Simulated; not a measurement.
Input (HF/6-31G*):

Input:
```yaml
crystal:
  periodic: [false, false, false]
  atoms:
    - {symbol: C, position_ang: [-0.60373618, -0.06940563, -0.00806580]}
    - {symbol: C, position_ang: [0.60306490, -0.07525162, 0.00543076]}
    - {symbol: H, position_ang: [-1.67433278, -0.08031073, -0.02033136]}
    - {symbol: H, position_ang: [1.67351217, -0.09652837, 0.01711010]}
    - {symbol: H, position_ang: [0.00484830, 1.04478263, 0.01903152]}
basis:
  gaussian:
    orbitals: 6-31G*
hamiltonian:
  xc: {name: HF}
total_charge: 1
phonons: {temperatures: {t_min: 298.15, t_max: 298.15, t_step: 100}}
```

Output:

```
Functional definition: HF
integrals: 0.00 GiB planned
425 factors; integrals over basis functions are off by at most 6.6e-4 eV
mean field: 0.05 GiB planned
mean field evaluation 1: about -2095.5390 eV, gradient 2.6e1 eV
mean field evaluation 2: about -2095.5412 eV, gradient 2.6e1 eV
mean field evaluation 4: about -2097.3249 eV, gradient 1.4e0 eV
mean field evaluation 8: about -2097.3328 eV, gradient 2.5e-5 eV
mean field -2097.33282686 eV, -77.0755597637 hartree, gradient 2.5e-5 eV, S^2 0.000000; 0 other end points of the search recorded, 0 dependent functions left out
the calculation of the forces begins
reference -2097.33282686 eV, -77.0755597637 hartree; 7, 7 occupied and 29, 29 virtual orbitals, 425 factors
these checks for a lower state are left out or cut short: stability, starts, cluster_reference, orbital_swaps, neighbouring_geometries, increment
integrals: 0.00 GiB planned
425 factors; integrals over basis functions are off by at most 6.6e-4 eV
mean field: 0.05 GiB planned
mean field evaluation 16: about -2097.3328 eV, gradient 7.9e-6 eV
mean field -2097.33279172 eV, -77.0755584725 hartree, gradient 7.9e-6 eV, S^2 0.000000; 0 other end points of the search recorded, 0 dependent functions left out
the calculation of the forces begins
reference -2097.33279172 eV, -77.0755584725 hartree; 7, 7 occupied and 29, 29 virtual orbitals, 425 factors
these checks for a lower state are left out or cut short: stability, starts, cluster_reference, orbital_swaps, neighbouring_geometries, increment
integrals: 0.00 GiB planned
425 factors; integrals over basis functions are off by at most 6.6e-4 eV
mean field: 0.05 GiB planned
mean field -2097.33279161 eV, -77.0755584684 hartree, gradient 7.9e-6 eV, S^2 0.000000; 0 other end points of the search recorded, 0 dependent functions left out
the calculation of the forces begins
reference -2097.33279161 eV, -77.0755584684 hartree; 7, 7 occupied and 29, 29 virtual orbitals, 425 factors
these checks for a lower state are left out or cut short: stability, starts, cluster_reference, orbital_swaps, neighbouring_geometries, increment
integrals: 0.00 GiB planned
425 factors; integrals over basis functions are off by at most 6.6e-4 eV
mean field: 0.05 GiB planned
mean field -2097.33256301 eV, -77.0755500674 hartree, gradient 7.7e-6 eV, S^2 0.000000; 0 other end points of the search recorded, 0 dependent functions left out
the calculation of the forces begins
reference -2097.33256301 eV, -77.0755500674 hartree; 7, 7 occupied and 29, 29 virtual orbitals, 425 factors
these checks for a lower state are left out or cut short: stability, starts, cluster_reference, orbital_swaps, neighbouring_geometries, increment
integrals: 0.00 GiB planned
425 factors; integrals over basis functions are off by at most 6.6e-4 eV
mean field: 0.05 GiB planned
mean field evaluation 32: about -2097.3326 eV, gradient 7.5e-6 eV
mean field -2097.33256393 eV, -77.0755501013 hartree, gradient 7.5e-6 eV, S^2 0.000000; 0 other end points of the search recorded, 0 dependent functions left out
the calculation of the forces begins
reference -2097.33256393 eV, -77.0755501013 hartree; 7, 7 occupied and 29, 29 virtual orbitals, 425 factors
these checks for a lower state are left out or cut short: stability, starts, cluster_reference, orbital_swaps, neighbouring_geometries, increment
integrals: 0.00 GiB planned
425 factors; integrals over basis functions are off by at most 6.6e-4 eV
mean field: 0.05 GiB planned
mean field -2097.33281670 eV, -77.0755593904 hartree, gradient 1.7e-6 eV, S^2 0.000000; 0 other end points of the search recorded, 0 dependent functions left out
the calculation of the forces begins
reference -2097.33281670 eV, -77.0755593904 hartree; 7, 7 occupied and 29, 29 virtual orbitals, 425 factors
these checks for a lower state are left out or cut short: stability, starts, cluster_reference, orbital_swaps, neighbouring_geometries, increment
integrals: 0.00 GiB planned
425 factors; integrals over basis functions are off by at most 6.6e-4 eV
mean field: 0.05 GiB planned
mean field -2097.33281722 eV, -77.0755594098 hartree, gradient 1.5e-6 eV, S^2 0.000000; 0 other end points of the search recorded, 0 dependent functions left out
the calculation of the forces begins
reference -2097.33281722 eV, -77.0755594098 hartree; 7, 7 occupied and 29, 29 virtual orbitals, 425 factors
these checks for a lower state are left out or cut short: stability, starts, cluster_reference, orbital_swaps, neighbouring_geometries, increment
integrals: 0.00 GiB planned
425 factors; integrals over basis functions are off by at most 6.6e-4 eV
mean field: 0.05 GiB planned
mean field -2097.33275935 eV, -77.0755572830 hartree, gradient 7.6e-6 eV, S^2 0.000000; 0 other end points of the search recorded, 0 dependent functions left out
the calculation of the forces begins
reference -2097.33275935 eV, -77.0755572830 hartree; 7, 7 occupied and 29, 29 virtual orbitals, 425 factors
these checks for a lower state are left out or cut short: stability, starts, cluster_reference, orbital_swaps, neighbouring_geometries, increment
integrals: 0.00 GiB planned
425 factors; integrals over basis functions are off by at most 6.6e-4 eV
mean field: 0.05 GiB planned
mean field -2097.33275940 eV, -77.0755572847 hartree, gradient 7.5e-6 eV, S^2 0.000000; 0 other end points of the search recorded, 0 dependent functions left out
the calculation of the forces begins
reference -2097.33275940 eV, -77.0755572847 hartree; 7, 7 occupied and 29, 29 virtual orbitals, 425 factors
these checks for a lower state are left out or cut short: stability, starts, cluster_reference, orbital_swaps, neighbouring_geometries, increment
integrals: 0.00 GiB planned
425 factors; integrals over basis functions are off by at most 6.6e-4 eV
mean field: 0.05 GiB planned
mean field -2097.33279936 eV, -77.0755587531 hartree, gradient 7.6e-6 eV, S^2 0.000000; 0 other end points of the search recorded, 0 dependent functions left out
the calculation of the forces begins
reference -2097.33279936 eV, -77.0755587531 hartree; 7, 7 occupied and 29, 29 virtual orbitals, 425 factors
these checks for a lower state are left out or cut short: stability, starts, cluster_reference, orbital_swaps, neighbouring_geometries, increment
integrals: 0.00 GiB planned
425 factors; integrals over basis functions are off by at most 6.5e-4 eV
mean field: 0.05 GiB planned
mean field evaluation 64: about -2097.3328 eV, gradient 2.0e-2 eV
mean field -2097.33279904 eV, -77.0755587415 hartree, gradient 7.6e-6 eV, S^2 0.000000; 0 other end points of the search recorded, 0 dependent functions left out
the calculation of the forces begins
reference -2097.33279904 eV, -77.0755587415 hartree; 7, 7 occupied and 29, 29 virtual orbitals, 425 factors
Total energy: -2097.33282686 eV, -77.0755597637 hartree
Atom 0 at    -0.603736    -0.069406    -0.008066 Å, force    -0.000098     0.000064     0.000000 eV/Å
Atom 1 at     0.603065    -0.075252     0.005431 Å, force     0.000098     0.000063     0.000002 eV/Å
Atom 2 at    -1.674333    -0.080311    -0.020331 Å, force     0.000054    -0.000104    -0.000001 eV/Å
Atom 3 at     1.673512    -0.096528     0.017110 Å, force    -0.000055    -0.000103    -0.000002 eV/Å
Atom 4 at     0.004848     1.044783     0.019032 Å, force     0.000000     0.000081     0.000001 eV/Å
Dipole moment:     0.001039     0.224000     0.004080 e Å
Vibrations: 334.03 771.05 861.92 1008.50 1357.28 2148.83 2539.41 3469.87 3591.85 cm⁻¹, zero-point energy 0.997003 eV
```

The blocks after the first are displaced geometries, from whose forces the wavenumbers follow.

The dipole moment of an ion depends on the origin.
